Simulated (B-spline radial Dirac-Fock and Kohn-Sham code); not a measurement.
# How the levels of protactinium move as electrons are removed

The computed values come from a radial atomic solver: ΔSCF Dirac-Fock with Breit, self-energy and vacuum polarisation, finite nucleus, configuration average. Each ion is free and in its tabulated ground configuration. The model has no electron correlation.

Reference: Pa³⁸⁺, [Kr] 4d10 4f7, with M1 (3s) 6810.7 eV, M3 (3p3/2) 5614.0 eV, M5 (3d5/2) 4883.0 eV, N3 (4p3/2) 2312.5 eV, N4 (4d3/2) 2052.7 eV, Kα1 (K-L3) 95874.4 eV, Kβ1 (K-M3) 108458.2 eV, Lℓ (L3-M1) 11387.1 eV. Shifts from it, in eV (a dash: the subshell is empty, belongs to an open shell averaged over j, or its hole state is left out as unreliable):

| ion | configuration | M1 (3s) | M3 (3p3/2) | M5 (3d5/2) | N3 (4p3/2) | N4 (4d3/2) | Kα1 | Kβ1 | Lℓ |
| --- | --- | --- | --- | --- | --- | --- | --- | --- | --- |
| Pa³⁹⁺ | [Kr] 4d10 4f6 | +82.1 | +81.3 | +81.7 | +66.1 | +66.3 | -1.82 | -0.91 | +0.20 |
| Pa⁴⁰⁺ | [Kr] 4d10 4f5 | +165.5 | +164.0 | +164.8 | +133.1 | +133.4 | -3.69 | -1.70 | +0.54 |
| Pa⁴¹⁺ | [Kr] 4d10 4f4 | +250.2 | +248.0 | +249.3 | +200.8 | +201.4 | -5.61 | -2.36 | +1.00 |
| Pa⁴²⁺ | [Kr] 4d10 4f3 | +336.3 | +333.2 | +335.1 | +269.4 | +270.3 | -7.58 | -2.90 | +1.60 |
| Pa⁴³⁺ | [Kr] 4d10 4f2 | +423.7 | +419.8 | +422.2 | +338.7 | +340.0 | -9.60 | -3.29 | +2.35 |
| Pa⁴⁴⁺ | [Kr] 4d10 4f1 | +512.5 | +507.6 | +510.7 | +408.8 | +410.5 | -11.66 | -3.54 | +3.26 |
| Pa⁴⁵⁺ | [Kr] 4d10 | +602.5 | +596.7 | +600.4 | +479.6 | +482.0 | -13.77 | -3.64 | +4.32 |
| Pa⁴⁶⁺ | [Kr] 4d9 | +689.3 | +682.6 | – | +546.7 | – | -12.29 | +7.72 | +13.34 |

Over this range M1 (3s) moves by +689.3 eV and Kα1 by -12.3 eV: a line is a difference of two levels that shift in the same direction.
